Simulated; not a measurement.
Values are calculated unless marked as measured or tabulated.
Hf XXXIV, configuration [Ar] 3d10 4s2 4p5 4d4 (not the ground configuration). Code: a radial shooting solver on a logarithmic mesh with Libxc functionals. Model: Dirac Kohn-Sham, RPBE, spin-unpolarised, spherical densities, finite nucleus; open shells fill j = l - 1/2 first; Fermi nuclear charge, rms radius 5.347 fm.

Radial electron density D(r) = 4 pi r^2 rho(r):

r (bohr)  D(r) (e/bohr)
0.001133          8.433
0.00144           12.14
0.001831          17.28
0.002327          24.20
0.002982          33.58
0.003791          44.96
0.004819          58.34
0.006176          73.27
0.007851          86.91
0.009981          97.15
0.01269           101.4
0.01626           98.85
0.02067           92.62
0.02628           89.88
0.03367           98.18
0.0428            115.9
0.05441           129.8
0.06917           124.8
0.08864           105.5
0.1127            99.30
0.1433            112.1
0.1836            109.5
0.2334            73.81
0.2967            43.46
0.3771            39.39
0.4833            31.57
0.6144            13.03
0.781             2.364
1.001            0.1464
1.272          0.002942

D(r) has 4 maxima, at r = 0.0131, 0.0580, 0.160, 0.377 bohr, and minima at 0.0252, 0.107, 0.351 bohr, inside which lie 2.02, 11.16, 29.91 electrons.

Time and hardware: the run behind this took 0.13 s of wall time on one thread (processor not recorded).
